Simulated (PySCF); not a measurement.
Order these species by their calculated properties.

All species are isolated and taken at one optimised geometry, non-relativistic unless stated. Electronic properties by PySCF.

Dipoles, sizes and rotational constants follow the conformer. The torsions of the flexible species, by atom-mapped SMILES:
- `[O:1]=[C:2]=[N:3][c:4]1[cH:5][cH:6][cH:7][cH:8][cH:9]1`: C2–N3–C4–C5 180°
- `[F:1][C:2]1=[CH:3][CH2:4][O:5][C@H:6]1[CH2:7][C:8]([F:9])([F:10])[F:11]`: O5–C6–C7–C8 -63°, C6–C7–C8–F9 69°
- `[CH3:1][C:2]([CH3:3])([CH:4]=[O:5])[SiH2:6][SiH2:7][SH:8]`: C1–C2–C4–O5 174°, C1–C2–Si6–Si7 -165°, C2–Si6–Si7–S8 -164°, H–S8–Si7–Si6 61°
- `[CH2:1]=[C:2]([CH3:3])[P:4]([SiH3:5])[CH2:6][CH3:7]`: C1–C2–P4–Si5 -130°, C2–P4–C6–C7 -58°
- `[CH2:1]=[CH:2][CH2:3][P:4]([SiH3:5])[CH2:6][CH3:7]`: C1–C2–C3–P4 -110°, C2–C3–P4–Si5 174°, C3–P4–C6–C7 174°
- `[O:1]=[C:2]([F:3])[C@@H:4]1[CH2:5][C@@H:6]1[c:7]1[cH:8][cH:9][cH:10][cH:11][cH:12]1`: O1–C2–C4–C5 20°, C5–C6–C7–C8 -3°
- `[SiH3:1][S:2][CH2:3][O:4][SiH:5]1[CH2:6][CH2:7][CH2:8]1`: Si1–S2–C3–O4 -54°, S2–C3–O4–Si5 -66°, C3–O4–Si5–C6 -94°

The conformers of `CC(=O)OCOCC(N)=O`, `[SiH3]PC1CCCC1` and `C[P@@]1(=O)C[C@H]([SiH3])C[C@H]1[SiH3]` aren't listed.

Question: Rank by HOMO–LUMO gap, highest first (PBE0/pcSseg-1 at GFN2-xTB geometries).
A. `[SiH3]PC1CCCC1`
B. `N(c1ccccc1)=C=O`
C. `CC(C)(C=O)[SiH2][SiH2]S`
D. `C=C(C)P([SiH3])CC`
E. `C[P@@]1(=O)C[C@H]([SiH3])C[C@H]1[SiH3]`
F. `FC1=CCO[C@H]1CC(F)(F)F`
G. `C(N)(=O)COCOC(C)=O`

Answer: E (7.76 eV), F (7.46 eV), A (7.28 eV), G (6.80 eV), D (6.33 eV), B (6.21 eV), C (5.12 eV).

Question: Rank by HOMO energy, highest first (PBE0/pcSseg-1 at GFN2-xTB geometries).
A. `C=C(C)P([SiH3])CC`
B. `O=C(F)[C@@H]1C[C@@H]1c1ccccc1`
C. `O=C=Nc1ccccc1`
D. `C[P@@]1(=O)C[C@H]([SiH3])C[C@H]1[SiH3]`
E. `C=CCP([SiH3])CC`

Answer: A (-6.30 eV), E (-6.67 eV), C (-7.00 eV), B (-7.13 eV), D (-7.41 eV).

By how much do the two ends of that ranking differ?

By 1.11 eV, between `C=C(C)P([SiH3])CC` and `C[P@@]1(=O)C[C@H]([SiH3])C[C@H]1[SiH3]`.

Question: Rank by smallest rotational constant, highest first (GFN2-xTB).
A. `c1cc(N=C=O)ccc1`
B. `[SiH3]SCO[SiH]1CCC1`
C. `c1(ccccc1)[C@H]1C[C@H]1C(F)=O`
D. `CC(=C)P(CC)[SiH3]`

Answer: D (1.084 GHz), A (0.807 GHz), C (0.602 GHz), B (0.533 GHz).

By how much do the two ends of that ranking differ?

By 0.551 GHz, between `C=C(C)P([SiH3])CC` and `[SiH3]SCO[SiH]1CCC1`.

Question: Rank by dipole moment, lowest first (PBE0/pcSseg-1 at GFN2-xTB geometries).
A. `O=C(F)[C@@H]1C[C@@H]1c1ccccc1`
B. `C=C(C)P([SiH3])CC`
C. `O=C=Nc1ccccc1`
D. `[SiH3]SCO[SiH]1CCC1`
E. `CC(C)(C=O)[SiH2][SiH2]S`

Answer: D (0.79 D), B (1.13 D), C (2.57 D), A (3.20 D), E (4.95 D).

Run times: 10 timed runs behind this (PBE0/pcSseg-1 NMR shielding; inputs of 14 to 24 atoms) needed 31 s to 4.6 min of wall time each (median 60 s), on one thread of various Arm Neoverse and Intel Xeon processors (where recorded). Some hosts were shared with other jobs.
